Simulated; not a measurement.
One start relaxed at several levels (unnamed code in def2-TZVP with def2 ECPs; PBE unrestricted, r2SCAN unrestricted, B3LYP (VWN5) unrestricted, PBE0 unrestricted): Ru(O)4, multiplicity 1.

```xyz
5

Ru     0.0392     0.0096     0.0030
O      1.1201     0.6451    -0.9422
O      0.7138    -0.8160     1.1893
O     -0.9818    -0.9921    -0.8712
O     -0.8913     1.1535     0.6211
```
Charge 0, spin multiplicity 1.

Bonds are judged by distance (1.2 times the sum of covalent radii, 1.32 for bridging hydrogen, 1.5 where pieces are held stiffly; atoms across a flat four-ring of two O, N, S or halogen bridges, and doubly bridged s-block atoms, are not joined).

| level | first stationary point | lowering from it (kcal/mol) | final structure | point group | O–Ru bonds (Å) | lowest mode (cm⁻¹) | rough cost (core-s, shared machine) |
|---|---|---|---|---|---|---|---|
| PBE | minimum | 0.0 | same bonds, tetrahedral | Td | 1.694 | 327 | 60 |
| r2SCAN | minimum | 0.0 | same bonds, tetrahedral | Td | 1.680 | 339 | 100 |
| B3LYP (VWN5) | minimum | 0.0 | same bonds, tetrahedral | Td | 1.679 | 340 | 40 |
| PBE0 | minimum | 0.0 | same bonds, tetrahedral | Td | [?] | [?] | 90 |

Estimate the withheld PBE0 entries.


- PBE0, O–Ru bonds (Å): 1.663
- PBE0, lowest mode (cm⁻¹): 350

No other multiplicity that converged ends lower. At the end point <S²> = 0.00. Spin–orbit coupling is left out, which matters for heavy atoms.
